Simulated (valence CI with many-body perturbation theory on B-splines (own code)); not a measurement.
**E1 line list for Fr54+**

Calculated by relativistic CI+MBPT: five valence electrons over a frozen Dirac-Fock core [Ar] 3d10, a basis of 11 s, 11 p, 10 d, 8 f, 5 g, 2 h functions for each j, with the one-electron correlation potential Σ1, the two-electron term Σ2, the three-electron term Σ3, Breit, model QED; selected CI, second order for the rest, scaled by the run's own slope (own B-spline code, finite nucleus).

No measured spectrum was set against this ion. As an estimate, large intervals hold to a few tenths of a per cent, small ones and those within an open d or f shell to about a per cent. Among the levels kept, up to 2100 cm⁻¹ of a level comes from second order outside the variational space, and about a tenth of that is noise between levels of different J, which matters for small intervals.

Lines 201 to 250 of 585 in falling wavelength, among levels below 7225.2 × 10³ cm⁻¹, chosen from the strongest by gf and those to the six lowest levels. Wavelengths and rates use the calculated energies. Electric multipoles are in the length gauge with retardation, E1 and E2 with the static RPA response of the core. Weak lines are less certain than strong ones. Lines between different terms over intervals too small for the method are left out, as are lines whose strength nearly cancels. The highest levels of a list are the least certain.

Levels are named by their leading jj configuration (3d3/2^4 stands for four electrons in 3d with j = 3/2), which in mixed levels can hold well under half, so a name can repeat and another be missing. Letters in brackets count levels of one name in rising energy.

| λ vac (nm) | Upper | Lower | A (s⁻¹) | S (a.u.) |
| --- | --- | --- | --- | --- |
| 4.810 | (4s^2 4p1/2^2 4d5/2) J=5/2 | (4s^2 4p1/2^2 4p3/2) J=3/2 | 4.92e+11 | 1.62e-01 |
| 4.807 | (4s 4p1/2 4p3/2^2 4d5/2) J=3/2 [b] | (4s 4p1/2 4p3/2^3) J=5/2 | 2.25e+11 | 4.93e-02 |
| 4.806 | (4s^2 4p1/2 4d3/2 4d5/2) J=3/2 [b] | (4s^2 4p1/2 4p3/2 4d3/2) J=1/2 [b] | 2.46e+11 | 5.40e-02 |
| 4.806 | (4s 4p1/2^2 4d3/2 4d5/2) J=5/2 [a] | (4s 4p1/2^2 4p3/2 4d3/2) J=3/2 [a] | 2.47e+11 | 8.11e-02 |
| 4.806 | (4s^2 4p1/2 4p3/2 4d5/2) J=5/2 [a] | (4s^2 4p1/2 4p3/2^2) J=3/2 | 8.95e+10 | 2.94e-02 |
| 4.803 | (4s 4p1/2^2 4p3/2 4d5/2) J=1/2 | (4s 4p1/2^2 4p3/2^2) J=1/2 | 6.02e+11 | 6.58e-02 |
| 4.799 | (4s^2 4p1/2 4d3/2 4d5/2) J=5/2 | (4s^2 4p1/2 4p3/2 4d3/2) J=5/2 [a] | 2.66e+11 | 8.71e-02 |
| 4.793 | (4s 4p1/2^2 4d5/2^2) J=1/2 | (4s 4p1/2^2 4p3/2 4d5/2) J=1/2 | 3.01e+11 | 3.27e-02 |
| 4.791 | (4s 4p1/2^2 4p3/2 4f7/2) J=5/2 [b] | (4s 4p1/2^2 4p3/2 4d5/2) J=5/2 [a] | 3.03e+11 | 9.86e-02 |
| 4.791 | (4s 4p1/2^2 4d3/2 4d5/2) J=5/2 [a] | (4s 4p1/2^2 4p3/2 4d3/2) J=5/2 [a] | 1.08e+11 | 3.52e-02 |
| 4.787 | (4s 4p1/2^2 4d5/2^2) J=9/2 | (4s 4p1/2^2 4p3/2 4d5/2) J=7/2 [a] | 5.90e+11 | 3.19e-01 |
| 4.785 | (4s^2 4p1/2 4d3/2 4d5/2) J=3/2 [b] | (4s^2 4p1/2 4p3/2 4d3/2) J=3/2 [b] | 1.86e+11 | 4.02e-02 |
| 4.779 | (4s 4p1/2^2 4p3/2 4d5/2) J=3/2 [b] | (4s 4p1/2^2 4p3/2^2) J=3/2 | 7.45e+10 | 1.60e-02 |
| 4.778 | (4s^2 4p1/2 4d5/2^2) J=1/2 | (4s^2 4p1/2 4p3/2 4d5/2) J=3/2 [b] | 8.30e+11 | 8.94e-02 |
| 4.770 | (4s 4p1/2 4p3/2^2 4d5/2) J=3/2 [a] | (4s 4p1/2 4p3/2^3) J=3/2 [a] | 2.65e+11 | 5.68e-02 |
| 4.762 | (4s^2 4p1/2 4p3/2 4d5/2) J=3/2 [b] | (4s^2 4p1/2 4p3/2^2) J=1/2 | 5.48e+11 | 1.17e-01 |
| 4.761 | (4s 4p1/2 4p3/2^2 4d5/2) J=3/2 [d] | (4s 4p1/2 4p3/2^3) J=3/2 [b] | 5.32e+11 | 1.13e-01 |
| 4.758 | (4s 4p1/2 4p3/2^2 4d5/2) J=1/2 [c] | (4s 4p1/2 4p3/2^3) J=3/2 [b] | 3.77e+11 | 4.01e-02 |
| 4.752 | (4s^2 4p1/2 4d3/2 4d5/2) J=3/2 [a] | (4s^2 4p1/2 4p3/2 4d3/2) J=1/2 [a] | 1.63e+11 | 3.46e-02 |
| 4.751 | (4s 4p1/2^2 4d3/2 4d5/2) J=3/2 [a] | (4s 4p1/2^2 4p3/2 4d3/2) J=1/2 [a] | 3.23e+11 | 6.84e-02 |
| 4.750 | (4s^2 4p1/2 4d3/2 4d5/2) J=3/2 [a] | (4s^2 4p1/2 4p3/2 4d3/2) J=3/2 [a] | 3.72e+11 | 7.88e-02 |
| 4.746 | (4s 4p1/2^2 4d3/2 4d5/2) J=3/2 [a] | (4s 4p1/2^2 4p3/2 4d3/2) J=3/2 [a] | 1.66e+11 | 3.49e-02 |
| 4.743 | (4s 4p1/2^2 4p3/2 4d5/2) J=3/2 [b] | (4s 4p1/2^2 4p3/2^2) J=1/2 | 4.56e+11 | 9.60e-02 |
| 4.740 | (4s 4p1/2 4p3/2^2 4d5/2) J=5/2 [c] | (4s 4p1/2 4p3/2^3) J=5/2 | 2.58e+11 | 8.13e-02 |
| 4.737 | (4s 4p1/2 4p3/2^2 4d5/2) J=3/2 [d] | (4s 4p1/2 4p3/2^3) J=1/2 | 1.22e+11 | 2.57e-02 |
| 4.734 | (4s 4p1/2 4p3/2^2 4d5/2) J=1/2 [c] | (4s 4p1/2 4p3/2^3) J=1/2 | 5.21e+11 | 5.45e-02 |
| 4.733 | (4s^2 4p1/2 4d3/2 4d5/2) J=3/2 [a] | (4s^2 4p1/2 4p3/2 4d3/2) J=5/2 [a] | 8.11e+10 | 1.70e-02 |
| 4.728 | (4s^2 4p1/2 4p3/2 4d5/2) J=1/2 | (4s^2 4p1/2 4p3/2^2) J=1/2 | 7.53e+11 | 7.86e-02 |
| 4.727 | (4s 4p1/2^2 4d5/2^2) J=7/2 | (4s 4p1/2^2 4p3/2 4d5/2) J=7/2 [b] | 1.69e+11 | 7.04e-02 |
| 4.724 | (4s 4p1/2^2 4p3/2 4d5/2) J=5/2 [b] | (4s 4p1/2^2 4p3/2^2) J=3/2 | 9.35e+11 | 2.92e-01 |
| 4.723 | (4s^2 4p1/2 4d3/2 4d5/2) J=1/2 | (4s^2 4p1/2 4p3/2 4d3/2) J=1/2 [a] | 5.38e+11 | 5.59e-02 |
| 4.721 | (4s^2 4p1/2 4d3/2 4d5/2) J=1/2 | (4s^2 4p1/2 4p3/2 4d3/2) J=3/2 [a] | 1.54e+11 | 1.60e-02 |
| 4.717 | (4s^2 4p1/2 4p3/2 4f5/2) J=5/2 [c] | (4s^2 4p1/2 4p3/2 4d3/2) J=3/2 [b] | 4.32e+11 | 1.34e-01 |
| 4.716 | (4s 4p1/2^2 4p3/2 4d5/2) J=7/2 [a] | (4s 4p1/2^2 4p3/2^2) J=5/2 | 5.61e+11 | 2.32e-01 |
| 4.712 | (4s 4p1/2^2 4d5/2^2) J=5/2 | (4s 4p1/2^2 4p3/2 4d5/2) J=3/2 [a] | 6.45e+10 | 2.00e-02 |
| 4.711 | (4s 4p1/2 4p3/2^2 4d5/2) J=5/2 [b] | (4s 4p1/2 4p3/2^3) J=3/2 [a] | 2.42e+11 | 7.50e-02 |
| 4.704 | (4s 4p1/2 4p3/2^2 4d5/2) J=5/2 [d] | (4s 4p1/2 4p3/2^3) J=5/2 | 9.65e+10 | 2.97e-02 |
| 4.703 | (4s 4p1/2^2 4p3/2 4d5/2) J=3/2 [a] | (4s 4p1/2^2 4p3/2^2) J=5/2 | 8.83e+10 | 1.81e-02 |
| 4.700 | (4s 4p1/2^2 4d5/2^2) J=5/2 | (4s 4p1/2^2 4p3/2 4d5/2) J=7/2 [a] | 7.20e+10 | 2.21e-02 |
| 4.688 | (4s^2 4p1/2 4p3/2 4f5/2) J=3/2 [b] | (4s^2 4p1/2 4p3/2 4d3/2) J=1/2 [b] | 2.49e+11 | 5.07e-02 |
| 4.685 | (4s^2 4p1/2 4p3/2 4d5/2) J=5/2 [b] | (4s^2 4p1/2 4p3/2^2) J=5/2 | 2.00e+11 | 6.08e-02 |
| 4.674 | (4s^2 4p1/2 4p3/2 4f7/2) J=7/2 [a] | (4s^2 4p1/2 4p3/2 4d3/2) J=5/2 [b] | 1.87e+11 | 7.53e-02 |
| 4.665 | (4s^2 4p1/2 4p3/2 4d5/2) J=7/2 [b] | (4s^2 4p1/2 4p3/2^2) J=5/2 | 1.01e+12 | 4.05e-01 |
| 4.659 | (4s^2 4p1/2 4p3/2 4f5/2) J=1/2 | (4s^2 4p1/2 4p3/2 4d3/2) J=1/2 [b] | 2.32e+11 | 2.32e-02 |
| 4.659 | (4s 4p1/2^2 4p3/2 4f5/2) J=3/2 [a] | (4s 4p1/2^2 4p3/2 4d3/2) J=3/2 [b] | 1.01e+11 | 2.02e-02 |
| 4.637 | (4s 4p1/2 4p3/2^2 4d5/2) J=5/2 [f] | (4s 4p1/2 4p3/2^3) J=3/2 [b] | 1.24e+12 | 3.67e-01 |
| 4.625 | (4s 4p1/2^2 4d5/2^2) J=3/2 | (4s 4p1/2^2 4p3/2 4d5/2) J=3/2 [a] | 2.68e+11 | 5.24e-02 |
| 4.618 | (4s^2 4p3/2^2 4d5/2) J=3/2 | (4s^2 4p3/2^3) J=3/2 | 1.20e+12 | 2.33e-01 |
| 4.612 | (4s 4p1/2 4p3/2^2 4d5/2) J=3/2 [b] | (4s 4p1/2 4p3/2^3) J=3/2 [a] | 7.37e+11 | 1.43e-01 |
| 4.608 | (4s^2 4p1/2 4p3/2 4d5/2) J=3/2 [b] | (4s^2 4p1/2 4p3/2^2) J=5/2 | 1.10e+11 | 2.13e-02 |

The calculation behind this took 3.7 min of wall time on one thread of Intel Xeon 6975P-C (Granite Rapids). The host was shared with other jobs.
